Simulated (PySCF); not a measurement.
Ra⁶⁶⁺: ionisation energy

Ra⁶⁶⁺ [Ar] 3d4 (5D) → Ra⁶⁷⁺ [Ar] 3d3 (4F), as a difference of total energies. Computed with PySCF 2.14 in an even-tempered Gaussian basis (17 s from 20 bohr⁻², ratio 2.5; 13 p from 26 bohr⁻², ratio 2.5; 7 d from 26 bohr⁻², ratio 2.5; 4 f from 95 bohr⁻², ratio 2.7; 3 g from 140 bohr⁻², ratio 2.7), with scalar relativity by spin-free X2C-1e. Correlated levels: outer shells: [Ne] frozen; virtual orbitals above 40 to 60 times the deepest correlated orbital energy dropped. The calculations carry no spin-orbit coupling.

| method | ionisation energy (eV) |
| --- | --- |
| UHF | 7643.7 |
| MP2 (outer shells) | 7644.1 |
| SCS-MP2 (outer shells) | 7643.5 |
| CCSD (outer shells) | 7643.9 |
| CCSD(T) (outer shells) | 7643.9 |

Spin-orbit coupling is strong in these open shells (close to jj coupling). The scalar numbers leave it out and a first-order estimate fails, so it can dominate the gap to the real levels.

Breit and QED terms and the two-electron picture change are absent.

For comparison: 7720 ± 40 eV (theoretical estimate listed by NIST; NIST Atomic Spectra Database, ionization energies).
